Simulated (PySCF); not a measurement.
HOMO–LUMO gap of the Kohn–Sham levels of molecules with a metal or metalloid centre, at PBE and at PBE0.

Values in eV, from PySCF. Where two bases are given, the first is that of PBE. PBE0 is a level with its own limits.

| system | basis | PBE | PBE0 | PBE − PBE0 |
|---|---|---|---|---|
| CC[SiH2][SiH2]C(C)=O singlet | def2-SVP | 3.16 | 5.75 | -2.59 |
| [GeH3][CH2]CBr singlet | def2-TZVP | 5.57 | 7.87 | -2.30 |
| [SiH3]N[SiH3] singlet | def2-TZVP | 5.18 | 7.35 | -2.17 |
| c1c[se]c([SiH2]c2ccsc2)c1 singlet | def2-SVP | 4.18 | 6.03 | -1.84 |
| N#C[SiH2][SiH2]C(=O)O singlet | def2-TZVP | 4.42 | 6.90 | -2.48 |
| C=Cc1ccccc1B(O)O singlet | def2-SVP | 3.97 | 5.78 | -1.82 |
| B/C=C\N singlet | def2-TZVP | 3.33 | 5.22 | -1.89 |
| C=C[SiH2][SiH2]C(=O)O singlet | def2-TZVP | 4.41 | 6.88 | -2.47 |
| COc1ccc([SeH])s1 singlet | def2-TZVP | 3.20 | 5.11 | -1.91 |
| Fc1ccc([Si](F)(F)F)cc1 singlet | def2-TZVP | 4.75 | 6.68 | -1.93 |
| C#C[CH2][GeH3] singlet | def2-TZVP | 5.92 | 7.97 | -2.05 |
| CC(=O)[SiH2]c1ccco1 singlet | def2-SVP | 3.18 | 5.60 | -2.42 |
| C#C/C=C\[Si](F)(F)F singlet | def2-TZVP | 3.84 | 5.76 | -1.93 |

The mean difference from PBE0 is -2.14 eV (median -2.05) and the mean absolute one 2.14 eV (median 2.05); PBE lies above in 0 and below in 13 of 13 cases. It is closest for C=Cc1ccccc1B(O)O singlet (-1.82), c1c[se]c([SiH2]c2ccsc2)c1 singlet (-1.84), B/C=C\N singlet (-1.89) and furthest off for CC[SiH2][SiH2]C(C)=O singlet (-2.59), N#C[SiH2][SiH2]C(=O)O singlet (-2.48), C=C[SiH2][SiH2]C(=O)O singlet (-2.47).
